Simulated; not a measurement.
Species: Am II. Configuration: [Rn] 5f7 7s1 (the NIST ground configuration).

All-electron calculation, Dirac Kohn-Sham, PBE, spin-unpolarised, spherical densities, point nucleus; open shells are shared between the two j in proportion to 2j + 1. Program: a radial shooting solver on a logarithmic mesh with Libxc functionals.

Energy parts (hartree):
part                       energy
total                 -30520.6822
kinetic                38179.6230
electron-nucleus      -79501.6305
Hartree                11309.7488
exchange-correlation    -508.4235

Orbitals (lengths in bohr, moments of r in powers of bohr; r(max) is where P^2 peaks; r(90%) holds 90 % of the orbital's charge):
orbital  occ.  eigenvalue (hartree)  r(90%)   <1/r>    r(max)
1s1/2       2             -4606.267  0.0241   130.7  0.007638
2s1/2       2             -870.9592  0.0852   33.25   0.04615
2p1/2       2             -840.3654  0.0736   33.10   0.03265
2p3/2       4             -675.0282  0.0878   23.65   0.04199
3s1/2       2             -222.2335   0.207   12.04    0.1305
3p1/2       2             -208.3910   0.199   11.92    0.1206
3p3/2       4             -169.9674   0.226   9.416    0.1391
3d3/2       4             -148.4596   0.201   9.320    0.1067
3d5/2       6             -140.8158   0.209   8.834    0.1115
4s1/2       2             -57.81343   0.435   5.160    0.2900
4p1/2       2             -51.52924   0.437   5.042    0.2858
4p3/2       4             -41.34950   0.489   4.183    0.3212
4d3/2       4             -31.47093   0.495   4.006    0.3084
4d5/2       6             -29.62090   0.510   3.836    0.3185
4f5/2       6             -16.61898   0.512   3.581    0.2688
4f7/2       8             -16.12360   0.519   3.517    0.2732
5s1/2       2             -13.14325   0.884   2.311    0.5975
5p1/2       2             -10.64874   0.924   2.196    0.6130
5p3/2       4              -8.14728    1.04   1.874    0.6854
5d3/2       4              -4.51717    1.18   1.652    0.7345
5d5/2       6              -4.14525    1.22   1.586    0.7579
6s1/2       2              -2.09024    1.98  0.9637     1.267
6p1/2       2              -1.37027    2.25  0.8491     1.382
6p3/2       4              -0.98063    2.64  0.7093     1.590
5f5/2       3              -0.34344    2.17   1.029    0.9487
7s1/2       1              -0.33240    5.39  0.3366     3.255
5f7/2       4              -0.30081    2.28  0.9939    0.9688

The highest occupied level is 5f7/2 at -8.185 eV. Summed over all electrons, <r^2> = 73.04 bohr^2, which gives a Langevin (diamagnetic) susceptibility term of -57.8 x 10^-6 cm^3/mol.

Run time: the calculation behind this needed 0.3 s of wall time on one thread (processor not recorded).
